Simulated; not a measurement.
All-electron atom: Np69+ in [Ar] 3d6.

All-electron calculation, Dirac Kohn-Sham, relativistic LDA (MacDonald-Vosko exchange, VWN5 correlation), spin-unpolarised, spherical densities, finite nucleus; open shells fill j = l - 1/2 first; Fermi nuclear charge, rms radius 5.7436 fm. Program: a radial shooting solver on a logarithmic mesh with Libxc functionals.

Energy parts (hartree):
part                       energy
total                 -23819.0245
kinetic                30064.2192
electron-nucleus      -56651.9402
Hartree                 2982.0192
exchange-correlation    -213.3228

Orbitals (lengths in bohr, moments of r in powers of bohr; <r^-3> diverges for s and p1/2; r(max) is where P^2 peaks):
[
 {"orbital": "1s1/2", "occ.": "2", "eigenvalue (hartree)": "-4517.814", "<r^2>": "0.0002567", "r(max)": "0.008022", "<r^-3>": "-", "<r>": "0.01351"},
 {"orbital": "2s1/2", "occ.": "2", "eigenvalue (hartree)": "-996.7035", "<r^2>": "0.003737", "r(max)": "0.04792", "<r^-3>": "-", "<r>": "0.05565"},
 {"orbital": "2p1/2", "occ.": "2", "eigenvalue (hartree)": "-970.4970", "<r^2>": "0.002564", "r(max)": "0.03408", "<r^-3>": "-", "<r>": "0.04497"},
 {"orbital": "2p3/2", "occ.": "4", "eigenvalue (hartree)": "-823.0854", "<r^2>": "0.003699", "r(max)": "0.04303", "<r^-3>": "36760", "<r>": "0.05513"},
 {"orbital": "3s1/2", "occ.": "2", "eigenvalue (hartree)": "-373.9455", "<r^2>": "0.02266", "r(max)": "0.1326", "<r^-3>": "-", "<r>": "0.1404"},
 {"orbital": "3p1/2", "occ.": "2", "eigenvalue (hartree)": "-362.9443", "<r^2>": "0.02012", "r(max)": "0.1223", "<r^-3>": "-", "<r>": "0.1311"},
 {"orbital": "3p3/2", "occ.": "4", "eigenvalue (hartree)": "-325.7035", "<r^2>": "0.02521", "r(max)": "0.1389", "<r^-3>": "10120", "<r>": "0.1474"},
 {"orbital": "3d3/2", "occ.": "4", "eigenvalue (hartree)": "-309.7209", "<r^2>": "0.01845", "r(max)": "0.1056", "<r^-3>": "1829", "<r>": "0.1260"},
 {"orbital": "3d5/2", "occ.": "2", "eigenvalue (hartree)": "-301.8576", "<r^2>": "0.01977", "r(max)": "0.1100", "<r^-3>": "1405", "<r>": "0.1308"},
 {"orbital": "4s1/2", "occ.": "0", "eigenvalue (hartree)": "-191.6469", "<r^2>": "0.08285", "r(max)": "0.2720", "<r^-3>": "-", "<r>": "0.2708"},
 {"orbital": "4p1/2", "occ.": "0", "eigenvalue (hartree)": "-186.8377", "<r^2>": "0.07936", "r(max)": "0.2647", "<r^-3>": "-", "<r>": "0.2639"},
 {"orbital": "4p3/2", "occ.": "0", "eigenvalue (hartree)": "-172.8957", "<r^2>": "0.09307", "r(max)": "0.2892", "<r^-3>": "3945", "<r>": "0.2861"}
]

The highest occupied level is 3d5/2 at -8214.0 eV. For comparison, the ionisation energy in NIST's Atomic Spectra Database is 8310 eV (theoretical). In exact Kohn-Sham theory the highest level is minus the ionisation energy; the functional's error, spin-orbit coupling or QED terms that a run lacks, the filling of open shells and the uncertainty of a tabulated value can all part the two. The density falls to 0.001 e/bohr^3 at r = 0.49 bohr. Summed over all electrons, <r^2> = 0.3276 bohr^2, which gives a Langevin (diamagnetic) susceptibility term of -0.259 x 10^-6 cm^3/mol. The electron density at the nucleus is 6.576e+06 e/bohr^3.

Beside tabulated values, note that spin-unpolarised runs miss the spin-polarisation part of the exchange energy of open shells.

Run time: the calculation behind this took 0.06 s (wall time) on one thread (processor not recorded).
